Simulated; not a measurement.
Problem. Species: Lr XVII. Configuration: [Hg] 5f7. All-electron calculation, Dirac Kohn-Sham, relativistic LDA (MacDonald-Vosko exchange, VWN5 correlation), spin-unpolarised, spherical densities, finite nucleus; open shells fill j = l - 1/2 first; Fermi nuclear charge, rms radius 5.95 fm (estimated from 0.836 A^(1/3) + 0.57 fm). Program: a radial shooting solver on a logarithmic mesh with Libxc functionals. Some entries of the table are withheld. Estimate them.

| orbital | occ. | eigenvalue (hartree) | r(max) (bohr) | <1/r> (bohr^-1) |
|---|---|---|---|---|
| 1s1/2 | 2 | -5596.178 | (1) | 151.5 |
| 2s1/2 | 2 | -1103.632 | 0.04069 | 39.44 |
| 2p1/2 | 2 | -1070.848 | 0.02792 | 39.53 |
| 2p3/2 | 4 | -824.3487 | 0.03835 | 25.92 |
| 3s1/2 | 2 | -297.3641 | 0.1157 | 14.13 |
| 3p1/2 | 2 | -281.9353 | 0.1061 | 14.08 |
| 3p3/2 | 4 | -223.3858 | 0.1265 | 10.44 |
| 3d3/2 | 4 | -199.2709 | 0.09625 | 10.36 |
| 3d5/2 | 6 | -188.2118 | 0.1015 | 9.717 |
| 4s1/2 | 2 | -89.15660 | 0.2559 | 6.072 |
| 4p1/2 | 2 | -81.86869 | 0.2506 | (2) |
| 4p3/2 | 4 | -65.70546 | 0.2889 | (3) |
| 4d3/2 | 4 | -54.25137 | 0.2748 | 4.560 |
| 4d5/2 | 6 | -51.41160 | 0.2853 | 4.334 |
| 4f5/2 | 6 | -36.25251 | 0.2359 | 4.110 |
| 4f7/2 | 8 | -35.44376 | 0.2404 | 4.025 |
| 5s1/2 | 2 | -29.71918 | 0.5153 | 2.802 |
| 5p1/2 | 2 | (4) | 0.5234 | 2.697 |
| 5p3/2 | 4 | (5) | 0.5965 | 2.225 |
| 5d3/2 | 4 | -17.54686 | 0.6230 | 2.036 |
| 5d5/2 | 6 | -16.85619 | 0.6444 | 1.950 |
| 6s1/2 | 2 | -12.75351 | 1.002 | 1.361 |
| 5f5/2 | 6 | -11.41313 | 0.7081 | 1.632 |
| 5f7/2 | 1 | -11.26697 | 0.7192 | 1.604 |

Solution. 
(1) 1s1/2 r(max) (bohr): 0.006544
(2) 4p1/2 <1/r> (bohr^-1): 5.972
(3) 4p3/2 <1/r> (bohr^-1): 4.724
(4) 5p1/2 eigenvalue (hartree): -26.60956
(5) 5p3/2 eigenvalue (hartree): -22.16121

The run behind this needed 0.16 s of wall time on one thread (processor not recorded).
